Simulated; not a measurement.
Someone proposes this structure and relaxes it. [SiH4]+, start shape: seesaw.

```xyz
5

Si    -0.1465    -0.2537     0.0000
H     -0.1465    -0.2537     1.4647
H     -0.1465    -0.2537    -1.4647
H      1.3182    -0.2537     0.0000
H     -0.8788     1.0148     0.0000
```
Charge +1, spin multiplicity 2.

Problem. What does the optimisation end at, by Hartree-Fock/def2-TZVP, unrestricted?

Solution. After 6 energy evaluations the energy has fallen by 18.0 kcal/mol and the intended bonds are there, in a shape that is four-coordinate with largest angles of 137° and 137°. The end point (D2d): saddle of order 2, 2791i, 2787i cm⁻¹. The lowest imaginary mode moves mainly H2, H3, H4, H5.
Pushed off the saddle, the structure relaxes by a further 25.4 kcal/mol and now one H is only loosely held, on a nearly flat SiH3+ unit, in a shape that is trigonal monopyramidal (now against before: H–Si 1.46/2.05 against 1.51 Å; sorted bond angles differing by up to 22°, perhaps another electronic state). The end point (C3v): minimum.

Final distances Si1–H2 1.456 Å, Si1–H3 1.456 Å, Si1–H4 2.046 Å, Si1–H5 1.456 Å; angles at Si1 93, 93, 93, 120, 120, 120°.

Another start of this set ends 10.3 kcal/mol lower at this level (a different isomer, with an H2 molecule bound side-on to SiH2+; Cs). At the end point <S²> = 0.75. At the first point: An imaginary wavenumber of thousands of cm⁻¹ is too large for a motion of nuclei on one smooth surface; it usually comes from a determinant near an instability or a crossing of states. Bonds are judged by distance (1.2 times the sum of covalent radii, 1.32 for bridging hydrogen, 1.5 where pieces are held stiffly; atoms across a flat four-ring of two O, N, S or halogen bridges, and doubly bridged s-block atoms, are not joined).
